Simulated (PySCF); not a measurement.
The aim was a calculation of C₆H₁₂O₂Si, singlet, geometry from GFN2-xTB with MN15/STO-3G (PySCF).

The PySCF input:
```python
from pyscf import gto, scf, dft

mol = gto.M(
    atom='''
C     3.293177   -0.047959   -0.298071
C     2.599550   -0.641589    0.662060
C     1.122965   -0.589806    0.750703
O     0.499040   -1.133956    1.629472
O     0.547676    0.105490   -0.218220
Si   -1.113436    0.334790   -0.372732
C    -1.166701    1.397374   -1.946118
C    -1.770836    1.265223    1.150148
C    -1.968019   -1.347889   -0.607937
H     2.797114    0.511470   -1.073936
H     4.368206   -0.100308   -0.340836
H     3.070904   -1.208630    1.452009
H    -2.191842    1.644183   -2.197982
H    -0.624776    2.329221   -1.819520
H    -0.734255    0.878379   -2.795638
H    -1.620049    0.677121    2.050820
H    -2.832078    1.474892    1.063439
H    -1.256969    2.213451    1.286655
H    -1.565797   -1.879207   -1.466860
H    -3.036634   -1.235935   -0.760389
H    -1.820258   -1.976095    0.265753
''',
    basis='sto-3g',
    charge=0,
    spin=0,
    verbose=4,
)

mf = dft.RKS(mol)
mf.xc = 'mn15'
mf.disp = 'd3-bj'
mf.kernel()
mf.analyze()
```

What the program printed (banner, timings and long lists left out):

```
number of NR pGTOs = 183
number of NR cGTOs = 61
basis = sto-3g
ecp = {}

******** <class 'pyscf.dft.rks.RKS'> ********
method = RKS
initial guess = minao
damping factor = 0
level_shift factor = 0
DIIS = <class 'pyscf.scf.diis.CDIIS'>
diis_start_cycle = 1
diis_space = 8
diis_damp = 0
SCF conv_tol = 1e-09
SCF conv_tol_grad = None
SCF max_cycles = 50
direct_scf = True
direct_scf_tol = 1e-13
XC library pyscf.dft.libxc version 7.1.2
    S. Lehtola, C. Steigemann, M. J. T. Oliveira, and M. A. L. Marques,  SoftwareX 7, 1–5 (2018)
XC functionals = mn15
    H. S. Yu, X. He, S. L. Li, and D. G. Truhlar,  Chem. Sci. 7, 5032–5051 (2016)
    H. S. Yu, X. He, S. L. Li, and D. G. Truhlar,  Chem. Sci. 7, 5032–5051 (2016)
radial grids:
    Treutler-Ahlrichs [JCP 102, 346 (1995); DOI:10.1063/1.469408] (M4) radial grids

becke partition: Becke, JCP 88, 2547 (1988); DOI:10.1063/1.454033
pruning grids: <function nwchem_prune>
grids dens level: 3
symmetrized grids: False
atomic radii adjust function: <function treutler_atomic_radii_adjust>
small_rho_cutoff = 0
Set gradient conv threshold to 3.16228e-05
Initial guess from minao.
tot grids = 249752
Traceback (most recent call last):
  File "input.py", line 36, in <module>
  File "<string>", line 2, in kernel
  File "site-packages/pyscf/scf/hf.py", line 2099, in scf
  File "site-packages/pyscf/scf/hf.py", line 133, in kernel
  File "site-packages/pyscf/scf/hf.py", line 311, in energy_tot
  File "site-packages/pyscf/scf/dispersion.py", line 256, in check_disp
ValueError: Unknown dispersion version d3-bj.
```

Why isn't this the intended calculation, and what should change?

The dispersion key is misspelt. The program stops before any SCF cycle: `ValueError: Unknown dispersion version d3-bj.`. Mend: drop it, as the mended run does, or spell it d3bj.
```diff
 mf.xc = 'mn15'
-mf.disp = 'd3-bj'
 mf.kernel()
```
The mended run converges to -664.61522 Eh.
